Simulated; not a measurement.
The numbers below are computed, except where a source is named.
No69+, 33 electrons, occupied as [Ar] 3d10 4s2 4p3 (the NIST ground configuration).

Level of theory: Dirac Kohn-Sham, PBE, spin-unpolarised, spherical densities, point nucleus; open shells are shared between the two j in proportion to 2j + 1 (a radial shooting solver on a logarithmic mesh with Libxc functionals).

Energy parts (Ry):
| part | energy |
|---|---|
| total | -64909.2174 |
| kinetic | 88048.0829 |
| electron-nucleus | -162026.3276 |
| Hartree | 9866.6635 |
| exchange-correlation | -797.6362 |

Orbitals (lengths in bohr, moments of r in powers of bohr; r(90%) holds 90 % of the orbital's charge):
orbital  occ.  eigenvalue (Ry)       <r^4>  r(90%)      <r>
1s1/2       2        -11362.79   1.095e-07  0.0217  0.01157
2s1/2       2        -2477.940  0.00001392  0.0761  0.04762
2p1/2       2        -2407.626   7.695e-06  0.0653  0.03795
2p3/2       4        -1928.133  0.00001773  0.0807  0.04961
3s1/2       2        -875.7439   0.0004642   0.182   0.1231
3p1/2       2        -845.3286   0.0003835   0.174   0.1148
3p3/2       4        -727.3493   0.0006795   0.201   0.1343
3d3/2       4        -684.0191   0.0004080   0.178   0.1148
3d5/2       6        -661.3621   0.0004756   0.185   0.1204
4s1/2       2        -428.2672    0.006421   0.348   0.2450
4p1/2       1        -414.7709    0.006075   0.344   0.2395
4p3/2       2        -373.3218    0.009216   0.381   0.2671
4d3/2       0        -354.4432    0.007841   0.369   0.2527
4d5/2       0        -346.2829    0.008680   0.378   0.2599
5s1/2       0        -253.2250     0.04824   0.571   0.4112

The highest occupied level is 4p3/2 at -5079.3 eV. For comparison, the ionisation energy in NIST's Atomic Spectra Database is 5110 eV (theoretical). In exact Kohn-Sham theory the highest level is minus the ionisation energy, but local and semilocal functionals leave it too shallow, through self-interaction and a potential that decays too fast; potentials with the right tail come closer. The density falls to 0.001 e/bohr^3 at r = 0.68 bohr. Summed over all electrons, <r^2> = 0.6972 bohr^2, which gives a Langevin (diamagnetic) susceptibility term of -0.552 x 10^-6 cm^3/mol.

Beside tabulated values, note that spin-unpolarised runs miss the spin-polarisation part of the exchange energy of open shells.

The calculation behind this needed 0.12 s of wall time on one thread (processor not recorded).
